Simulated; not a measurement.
CH6AsNSi, SMILES `C[As]1N[SiH2]1`. Total charge 0; spin multiplicity 1.

Z-matrix (Å, degrees):
```
C
As 1 1.985
H 1 1.090 2 112.3
H 1 1.091 2 108.7 3 -121.3
H 1 1.092 2 108.6 3 120.9
N 2 1.925 1 101.4 3 34.6
Si 2 2.301 1 96.4 3 -12.4
H 6 1.007 2 122.2 1 45.0
H 7 1.486 2 117.6 1 -9.3
H 7 1.482 2 125.5 1 -161.1
```

What are the harmonic wavenumbers in cm⁻¹ at PBE0-D4/def2-TZVP (finite differences of forces, unscaled)? (Estimate.)

Computed: 128, 183, 218, 334, 424, 481, 523, 566, 646, 711, 813, 835, 890, 957, 982, 1265, 1446, 1456, 2213, 2242, 3050, 3141, 3154, 3639.

Is this a minimum?

Yes, all 24 modes are real.

Give the ideal-gas thermochemistry at 298.15 K and 1 bar (rigid rotor, harmonic oscillator; point group C1, symmetry number 1).

Zero-point energy 181.2 kJ/mol; H(298) − E = 200.7 kJ/mol; entropy 333.5 J/(mol·K), of which translation 170.0, rotation 110.4, vibration 53.0; G(298) − E = 101.3 kJ/mol.

Wall-clock times of runs on this molecule (10 atoms): PBE0-D4/def2-TZVP relaxation, 34 s; PBE0-D4/def2-TZVP vibrational analysis, 2.5 min. They ran on 4 threads (processor not recorded). The program was a development build.
